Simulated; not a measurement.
Species: neutral seaborgium. Configuration: [Hg] 5f14 6p5 6d4 7s2 7p1 (not the ground configuration). All-electron calculation, Dirac Kohn-Sham, exchange-only PBE, spin-unpolarised, spherical densities, finite nucleus; open shells are shared between the two j in proportion to 2j + 1; Fermi nuclear charge, rms radius 5.97 fm (estimated from 0.836 A^(1/3) + 0.57 fm). Program: a radial shooting solver on a logarithmic mesh with Libxc functionals.

Unscreened Slater integrals over Kohn-Sham orbitals (cm^-1). Large and small components are both included.

| integral | value |
|---|---|
| F0(7p3/2,7p3/2) | 37645 |
| F2(7p3/2,7p3/2) | 19322 |
| F0(7p3/2,7p1/2) | 43151 |
| G2(7p3/2,7p1/2) | 19222 |
| F0(7p3/2,6d5/2) | 47827 |
| F2(7p3/2,6d5/2) | 14775 |
| G1(7p3/2,6d5/2) | 8467.7 |
| G3(7p3/2,6d5/2) | 6087.7 |
| F0(7p3/2,6d3/2) | 48250 |
| F2(7p3/2,6d3/2) | 13660 |
| G1(7p3/2,6d3/2) | 6443.1 |
| G3(7p3/2,6d3/2) | 4890.8 |
| F0(7p1/2,7p1/2) | 52565 |
| F0(7p1/2,6d5/2) | 62858 |
| G3(7p1/2,6d5/2) | 14918 |
| F0(7p1/2,6d3/2) | 63867 |
| G1(7p1/2,6d3/2) | 18873 |
| F0(6d5/2,6d5/2) | 89422 |
| F2(6d5/2,6d5/2) | 46289 |
| F4(6d5/2,6d5/2) | 30451 |
| F0(6d5/2,6d3/2) | 92866 |
| F2(6d5/2,6d3/2) | 48068 |
| G2(6d5/2,6d3/2) | 47851 |
| G4(6d5/2,6d3/2) | 31563 |
| F0(6d3/2,6d3/2) | 96757 |
| F2(6d3/2,6d3/2) | 50459 |

Timing: the run behind this needed 0.28 s of wall time on one thread (processor not recorded).
